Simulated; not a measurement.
Reactions of CH₇BOSi, SMILES `CB(O)[SiH3]`.

Gas-phase electronic energies from the program, PBE0-D4/def2-TZVP geometries. CCSD(T)/CBS is the MP2 limit (def2-TZVPP, def2-QZVPP) plus CCSD(T) − MP2 in def2-TZVPP, frozen cores. This one scheme is used for every species. DFT in def2-TZVPP. For As, Mg outer-core shells are correlated without core-valence functions, which leaves a few kJ/mol of doubt a bond. Scalar relativity is left out up to krypton. Each species was taken in one conformer, which may not be the lowest.

```json
{"reaction": "`CB(O)[SiH3]` + `CO[AsH2]` → `[SiH3]O[AsH2]` + `CB(C)O`", "ωB97X-V (kJ/mol)": "-199", "HF/CBS(def2) (kJ/mol)": "-225"}
{"reaction": "`CB(O)[SiH3]` + NH₃ → `CB(N)O` + SiH₄", "ωB97X-V (kJ/mol)": "-132", "HF/CBS(def2) (kJ/mol)": "-152"}
{"reaction": "`CB(O)[SiH3]` → `CBO` + `[SiH2]`", "ωB97X-V (kJ/mol)": "224", "HF/CBS(def2) (kJ/mol)": "184"}
{"reaction": "`CB(O)[SiH3]` + CH₃OH → `COB(C)O` + SiH₄", "ωB97X-V (kJ/mol)": "-161", "HF/CBS(def2) (kJ/mol)": "-180"}
{"reaction": "`CB(O)[SiH3]` → `COB[SiH3]`", "ωB97X-V (kJ/mol)": "95", "HF/CBS(def2) (kJ/mol)": "83"}
{"reaction": "`CB(O)[SiH3]` + H₂ → `CB[SiH3]` + H₂O", "ωB97X-V (kJ/mol)": "124", "HF/CBS(def2) (kJ/mol)": "105"}
{"reaction": "`CB(O)[SiH3]` + `OCF` → `OB([SiH3])OCF` + CH₄", "ωB97X-V (kJ/mol)": "-121", "HF/CBS(def2) (kJ/mol)": "-130"}
{"reaction": "`CB(O)[SiH3]` + `[OH][Mg][Cl]` → `C[O][Mg][Cl]` + `OB[SiH3]`", "ωB97X-V (kJ/mol)": "106", "HF/CBS(def2) (kJ/mol)": "89"}
{"reaction": "`CB(O)[SiH3]` + `N[SiH3]` → `OB([SiH3])N[SiH3]` + CH₄", "ωB97X-V (kJ/mol)": "-116", "HF/CBS(def2) (kJ/mol)": "-120"}
{"reaction": "`CB(O)[SiH3]` + silanol → `OB([SiH3])O[SiH3]` + CH₄", "ωB97X-V (kJ/mol)": "-138", "HF/CBS(def2) (kJ/mol)": "-149"}
```

**Question.** Give the CCSD(T)/CBS values in the same order. (Best estimate.)

**Answer.** The calculation gave: -208, -131, 212, -160, 99, 121, -120, 111, -118, -138 kJ/mol.

Largest T1 diagnostic: 0.014, for `OB[SiH3]`.

Wall times of runs on species here (2 to 13 atoms): PBE0-D4/def2-TZVPP single point (25 runs), 0.05 to 3.8 s each on 2 to 4 threads; PBE0-D4/def2-TZVP relaxation (25 runs), 0.15 s to 1.9 min each on 2 to 4 threads; CCSD(T)/def2-TZVPP single point (25 runs), 0.1 s to 4.9 min each on 2 to 4 threads, plus one NVIDIA H100 GPU for one of the runs; PBE0-D4/def2-TZVP vibrational analysis (22 runs), 0.15 s to 3.3 min each on 2 to 4 threads. They ran on various AMD EPYC, Arm Neoverse and Intel Xeon processors (where recorded). Some hosts and some GPUs were shared, and the program was a development build.
